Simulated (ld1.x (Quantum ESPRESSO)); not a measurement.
**plutonium, ultrasoft: configuration errors across variants**

ld1.x (Quantum ESPRESSO) 7.5 input, shortened:

```
&input
   title='Pu', zed=94., rel=1, dft='PBESOL', iswitch=3,
   config='[Rn] 5f6 6d0 7s0 7p0'
 /
 &inputp
   pseudotype=3, tm=.true., lloc=-1, rcloc=1.00,
   nlcc=.true., rcore=1.05,
   which_augfun='PSQ', rmatch_augfun=1.15
 /
8
6S  1  0   2.00   0.00  1.80  2.35  0.0
7S  2  0   0.00   0.00  1.80  2.35  0.0
6P  2  1   6.00   0.00  2.55  2.90  0.0
7P  3  1   0.00   0.00  2.55  2.90  0.0
5D  3  2  10.00   0.00  1.10  1.25  0.0
6D  4  2   0.00   0.00  1.10  1.25  0.0
5F  4  3   6.00   0.00  1.30  1.80  0.0
5F  4  3   0.00   0.20  1.30  1.80  0.0
 &test
   configts(1)='5d10 5f6 6s2 6p6 6d0 7s0 7p0'
 /
```

All-electron excitation energies from the reference (eV): (1) 5d10 5f6 6s2 6p6 6d0 7s2 7p0 -18.004; (2) 5d10 5f6 6s2 6p6 6d0 7s1 7p0 -11.649; (3) 5d10 5f5 6s2 6p6 6d0 7s0 7p0 21.688; (4) 5d10 5f6 6s2 6p5 6d0 7s2 7p0 8.923; (5) 5d10 5f7 6s2 6p6 6d0 7s0 7p0 -9.630; (6) 5d10 5f5 6s2 6p6 6d1 7s1 7p0 -9.219; (7) 5d10 5f5 6s2 6p6 6d0 7s2 7p0 -10.809.

The overlap operator is not positive definite (basis up to 400 Ry) in “base”, “waves 6p (bound): rcut 1.88, rcutus 2.00 bohr; 7p (bound): rcut 1.88, rcutus 2.00 bohr”, “waves 6p (bound): rcut 2.20, rcutus 2.34 bohr; 7p (bound): rcut 2.20, rcutus 2.34 bohr”, “waves 6p (bound): rcut 2.55, rcutus 3.10 bohr; 7p (bound): rcut 2.55, rcutus 3.10 bohr”, “waves 6p (bound): rcut 2.55, rcutus 3.44 bohr; 7p (bound): rcut 2.55, rcutus 3.44 bohr”, “waves 6p (bound): rcut 2.55, rcutus 4.02 bohr; 7p (bound): rcut 2.55, rcutus 4.02 bohr”, “waves 6p (bound): rcut 2.55, rcutus 4.32 bohr; 7p (bound): rcut 2.55, rcutus 4.32 bohr”. Such files are unfit for use, however small their errors in these radial tests.

Tests that are not counted but printed errors over 1 eV. “waves 6p (bound): rcut 2.55, rcutus 3.10 bohr; 7p (bound): rcut 2.55, rcutus 3.10 bohr”: 5d10 5f5 6s2 6p6 6d0 7s0 7p0 (solver errors, printed error -4095 eV).

A true bound ghost makes a file unfit for plane-wave use even where its test errors are small: the radial tests pick states by their node count and pass the ghost by. Where a test does run into it, the solver fails or the error is huge.

Errors AE − PS in meV (a dash: test not solved or not reliable):

| change | (1) | (2) | (3) | (4) | (5) | (6) | (7) | bound ghosts |
| --- | --- | --- | --- | --- | --- | --- | --- | --- |
| base | +12 | +7.0 | -236 | -2205 | -109 | -190 | -52 | s, f (p, d not tested, overlap not positive) |
| waves 6p (bound): rcut 1.88, rcutus 2.00 bohr; 7p (bound): rcut 1.88, rcutus 2.00 bohr | +9.2 | +6.7 | +2.7 | -66 | -47 | +39 | -20 | p, s, f (d not tested, overlap not positive) |
| waves 6p (bound): rcut 2.20, rcutus 2.34 bohr; 7p (bound): rcut 2.20, rcutus 2.34 bohr | +9.3 | +6.6 | +3.8 | -72 | -45 | +15 | -9.1 | p, s, f (d not tested, overlap not positive) |
| waves 6p (bound): rcut 2.55, rcutus 3.10 bohr; 7p (bound): rcut 2.55, rcutus 3.10 bohr | +6.2 | +4.8 | – | -61 | -65 | – | – | s, f (p, d not tested, overlap not positive) |
| waves 6p (bound): rcut 2.55, rcutus 3.44 bohr; 7p (bound): rcut 2.55, rcutus 3.44 bohr | – | – | – | – | – | – | – | p, s, f (d not tested, overlap not positive) |
| waves 6p (bound): rcut 2.55, rcutus 4.02 bohr; 7p (bound): rcut 2.55, rcutus 4.02 bohr | – | – | – | – | – | – | – | p, s, f (d not tested, overlap not positive) |
| waves 6p (bound): rcut 2.55, rcutus 4.32 bohr; 7p (bound): rcut 2.55, rcutus 4.32 bohr | – | – | – | – | – | – | – | p, s, f (d not tested, overlap not positive) |

(1) Give the same row for: waves 6p (bound): rcut 2.46, rcutus 2.60 bohr; 7p (bound): rcut 2.46, rcutus 2.60 bohr.

Results:

(1) +9.0, +6.3, -4.8, -103, -50, +9.9, -0.1; bound ghosts: s, f (p, d not tested, overlap not positive). Its overlap operator is not positive definite in a basis up to 400 Ry (lowest eigenvalue p -0.27, d -0.21), so the file is unfit for use: the generalised eigenproblem breaks down once the basis is large enough, and its test numbers describe a broken file.

Timing: 8 timed runs behind this needed 1.5 to 3 s of wall time each (median 2.8 s), on one thread (processor not recorded).
